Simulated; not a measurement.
`[CH3][Sc]([CH3])[NH2]` and `[CH3][Sc]([CH3])[OH]` differ in one atom or group.

PBE0-D4/def2-TZVP geometries, multiplicity 1. Each molecule was computed in one conformer, which needn't be the lowest.

Scalar relativity is left out up to krypton.

```tsv
property	`[CH3][Sc]([CH3])[NH2]`
zero-point energy (PBE0-D4/def2-TZVP) / kJ/mol	238.4
HOMO–LUMO gap (PBE/def2-TZVPP) / eV	2.80
size of the dipole moment (PBE/def2-TZVPP) / D	1.49
size of the dipole moment (B3LYP/def2-TZVPP) / D	1.47
HOMO–LUMO gap (ωB97M-V/def2-TZVPP) / eV	8.86
HOMO–LUMO gap (PBE0/def2-TZVPP) / eV	5.05
```

Q: Give the same properties after the change, and the shifts. (Estimate.)

A: Computed: 
```json
{"property": "zero-point energy (PBE0-D4/def2-TZVP) / kJ/mol", "`[CH3][Sc]([CH3])[OH]`": "206.7", "shift": "-31.7"}
{"property": "HOMO–LUMO gap (PBE/def2-TZVPP) / eV", "`[CH3][Sc]([CH3])[OH]`": "2.58", "shift": "-0.22"}
{"property": "size of the dipole moment (PBE/def2-TZVPP) / D", "`[CH3][Sc]([CH3])[OH]`": "1.54", "shift": "0.05"}
{"property": "size of the dipole moment (B3LYP/def2-TZVPP) / D", "`[CH3][Sc]([CH3])[OH]`": "1.54", "shift": "0.07"}
{"property": "HOMO–LUMO gap (ωB97M-V/def2-TZVPP) / eV", "`[CH3][Sc]([CH3])[OH]`": "8.71", "shift": "-0.15"}
{"property": "HOMO–LUMO gap (PBE0/def2-TZVPP) / eV", "`[CH3][Sc]([CH3])[OH]`": "4.88", "shift": "-0.17"}
```

The zero-point energy changes by -31.7 kJ/mol with -3 modes. Dipoles are sizes alone; their direction can turn.

B3LYP here is the variant with VWN-RPA as its local correlation; programs differ in this.

Wall times of runs on species here (11 to 12 atoms): PBE0-D4/def2-TZVPP single point (2 runs), 2.6 to 3.7 s each; B97M-V/def2-TZVPP single point (2 runs), 7.5 to 13 s each; wB97M-V/def2-TZVPP single point (2 runs), 12 to 16 s each; PBE0-D4/def2-TZVP relaxation (2 runs), 23 to 40 s each; PBE0-D4/def2-TZVP vibrational analysis (2 runs), 1.8 to 2.8 min each. They ran on 4 threads of Arm Neoverse V1 or Arm Neoverse V2. The hosts were shared with other jobs. The program was a development build.
